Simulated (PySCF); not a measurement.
## NMR problem set

No relativistic terms, single conformer, equivalent nuclei averaged, gas phase. GIAO PBE0/pcSseg-1 shieldings; geometry from GFN2-xTB; PySCF 2.14.

Referencing at the same level of theory: TMS for 1H (31.72 ppm) and 13C (186.93 ppm). Where no couplings were computed, multiplicities follow the n + 1 count of equivalent neighbours, and m marks all less simple cases (inequivalent or close neighbours, rings, F or P nearby). Shifts are as computed. Against solution values, carbons near 30 ppm lie about +3 ppm off and those near 130 ppm about +5 ppm. Of 1211 compounds with measured shifts, 218 miss one by over three times the rms of a fit or turn the order of signals round; such compounds aren't used in these exercises.

(1) C5H4N2O. 1H NMR (500 MHz, computed): δ 3.39 (m, 1H), 1.70 (d, 3H). 13C{1H} NMR (computed): δ 118.9 (C), 118.4 (C), 65.6 (CH), 33.0 (C), 18.4 (CH3). What is it?

(2) C8H11NSi. 1H NMR (400 MHz, computed): δ 8.73 (d, 1H), 7.91 (m, 1H), 7.79 (m, 1H), 7.71 (q, 1H), 7.19 (m, 1H), 4.52 (s, 3H), 2.39 (d, 3H). 13C{1H} NMR (computed): δ 164.3, 152.7, 151.3, 144.9, 142.3, 125.9, 120.2, 23.5. Give a structure.

Results:

(1) `C[C@H]1OC1(C#N)C#N`. Rings plus π bonds: 5 (1 ring in the answer). 5 carbon signals for 5 carbons: no two carbons are equivalent. Carbon types of the structure: 3 × C, 1 × CH, 1 × CH3, which accounts for all hydrogens. δC 118.9, 118.4: nitrile carbon; this is the usual window of a C≡N carbon, which has no attached hydrogen. δC 65.6, 33.0: epoxide ring carbon; the inductive effect lowers its shielding. δC 18.4: methyl carbon; a saturated carbon with 1 carbon neighbour and no heteroatom attached. δH 3.39: hydrogen on an epoxide ring carbon; its carbon carries O, hence the downfield position.

This is the structure that produced the data.

(2) SMILES C/C=C(\[SiH3])c1ccccn1. Rings plus π bonds: 5 (1 ring in the answer). 8 carbon signals for 8 carbons: no two carbons are equivalent. Carbon types of the structure: 2 × C, 5 × CH, 1 × CH3, leaving 3 H on heteroatoms. δC 152.7: aromatic CH next to a ring nitrogen; the adjacent pyridine-type nitrogen withdraws density from it. δC 151.3: alkene CH; as expected for a trigonal carbon in a double bond. δC 144.9: fully substituted alkene carbon; as expected for a trigonal carbon in a double bond. δH 8.73: hydrogen on an aromatic CH next to a ring nitrogen; ring current plus the neighbouring ring nitrogen.

The data come from this structure; uniqueness wasn't tested.

Cost: of two timed runs behind this (PBE0/pcSseg-1 NMR shielding; inputs of 12 to 21 atoms), the shorter needed 14 s of wall time and the longer 3.4 min, on one thread of Intel Xeon at 2.5 GHz (where recorded). Some hosts were shared with other jobs, which can slow a run.
